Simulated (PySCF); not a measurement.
Isomers of C5H6N2, one GFN2-xTB conformer each. Single-point energies are computed at PBE0/pcSseg-1 (PySCF, gas phase, no added dispersion term), electronic only.

Question: Rank them by PBE0/pcSseg-1 energy, lowest first (kJ/mol).
A. `[CH3:1][NH:2][C@@H:3]1[CH:4]=[C:5]1[C:6]#[N:7]` with C1–N2–C3–C4 160°
B. `NC1=CC=CN=C1`
C. 2-methylpyrimidine, `n1cccnc1C`
D. `Nc1ccccn1`
E. `[N:1]#[C:2][CH2:3][CH2:4][CH2:5][C:6]#[N:7]` with C2–C3–C4–C5 64°, C3–C4–C5–C6 62° (glutaronitrile)

Answer: D (0.0), C (26.3), B (29.6), E (110.5), A (351.4).

As drawn, the lowest has an aromatic ring, which the highest lacks; the highest has a three-membered ring, a C≡N group and a C=C bond outside aromatic rings, which the lowest lacks. Neighbours about 10 kJ/mol apart or less (Cc1ncccn1 and Nc1cccnc1) can change places with a better method, another conformer or zero-point energy. GFN2-xTB itself gives, in the same order: 7.9, 0.0, 24.1, 176.8, 354.6. GFN2-xTB puts Cc1ncccn1 lowest instead; measured from each level's own lowest isomer, the values differ by up to 66.3 kJ/mol (N#CCCCC#N: 176.8 against 110.5).

Q: Which frontier levels, dipoles and rotational constants go with these structures?

A: 
```tsv
SMILES	HOMO (eV, PBE0/pcSseg-1)	LUMO (eV)	dipole (D)	A, B, C (MHz)
Nc1ccccn1	-6.21	-0.44	2.00	5848, 2775, 1883
Cc1ncccn1	-7.18	-1.11	1.69	5986, 2789, 1925
Nc1cccnc1	-6.21	-0.50	3.45	5858, 2706, 1853
N#CCCCC#N	-9.66	0.13	4.33	4933, 1598, 1475
CN[C@@H]1C=C1C#N	-6.89	-1.83	4.70	4830, 1784, 1370
```

Timing: 5 timed runs behind this (PBE0/pcSseg-1 NMR shielding; inputs of 13 atoms) took 12 to 26 s of wall time each (median 15 s), on one thread of Arm Neoverse N1 or Arm Neoverse V1 (where recorded). Some hosts were shared, so the times are rough.
